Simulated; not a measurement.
Values are calculated unless marked as measured or tabulated.
Polarisability of the protactinium ion Pa3+, [Rn] 5f2, at imaginary frequency. Level of theory: scalar-relativistic Kohn-Sham, LDA (Slater exchange, Perdew-Wang correlation), spin-unpolarised, spherical densities, finite nucleus; Fermi nuclear charge, rms radius 5.6995 fm (a radial shooting solver on a logarithmic mesh with Libxc functionals). Response by self-consistent Sternheimer equations with the Hartree and adiabatic LDA kernel, the relativistic mass of each level held fixed and spin-orbit coupling left out.

w (hartree)  alpha1(iw) (bohr^3)
0.00266                    12.63
0.0143                     12.56
0.0360                     12.21
0.0697                     11.42
0.118                      10.41
0.186                      9.534
0.280                      8.798
0.413                      8.001
0.605                      6.929
0.892                      5.495
1.35                       3.846
2.12                       2.323
3.59                       1.178
6.94                      0.4522
17.5                      0.1049

Static values: alpha1 = 12.63 bohr^3 (1.872 angstrom^3; uncoupled 27.38). C6 = 81.39, triple-dipole C9 = 603.4 atomic units. One-pole (London) frequency 4 C6 / (3 alpha1^2) = 0.680 hartree, against 0.901 for minus the highest occupied eigenvalue.

Time and hardware: the run behind this needed 1.2 s of wall time on one thread (processor not recorded).
